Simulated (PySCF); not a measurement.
PySCF input:

```python
from pyscf import gto, scf, dft

mol = gto.M(
    atom='''
    C     0.49340060   -0.59685356    0.01157239
    C    -0.79925408   -0.33162174    0.07436030
    F    -1.72376420   -1.26740236    0.19996887
    F    -1.34397049    0.86328454    0.02315194
    Cl    1.68238799    0.63658921   -0.15211773
    H     0.84413723   -1.61410440    0.06231804
    ''',
    basis='def2-tzvpd',
    charge=0,
    spin=0,
    verbose=4,
)

mf = scf.RHF(mol).density_fit(auxbasis='def2-universal-jkfit')
mf.conv_tol = 1e-9
mf.max_cycle = 100
mf.max_memory = 1500
mf.kernel()
if not mf.converged:
    mf = mf.newton()
    mf.kernel(mf.make_rdm1())
mf.analyze()
```

Q: Which total energy does the run end on?

A: -734.78297 Eh (HF/def2-TZVPD).
